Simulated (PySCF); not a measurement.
Stepwise substitution at one centre (Al CH3-OH). Gas-phase values, no solvent. One relaxed conformer stands for each flexible species; it need not be the lowest. Strings in code marks are SMILES.

Level of theory: r2SCAN-D4/def2-TZVP in PySCF. Excitations are Tamm–Dancoff values on a coarser integration grid. The basis has no diffuse functions, so Rydberg states are missing or too high.

```
species                                                                                        HOMO (eV)  S1–T1 gap (TDA) (eV)
---------------------------------------------------------------------------------------------  ---------  --------------------
0 of 3 CH3 replaced by OH (`[CH3][Al]([CH3])[CH3]`)                                                -6.54                  0.39
1 of 3 CH3 replaced by OH (`[CH3][Al]([CH3])[OH]` (C–Al–O–H torsion 2°))                           -6.62                  0.41
2 of 3 CH3 replaced by OH (`[CH3][Al]([OH])[OH]` (O–Al–O–H torsion -1°, O–Al–O–H torsion 1°))      -7.52                  0.44
3 of 3 CH3 replaced by OH (`[OH][Al]([OH])[OH]`)                                                   -7.68                  0.34
```
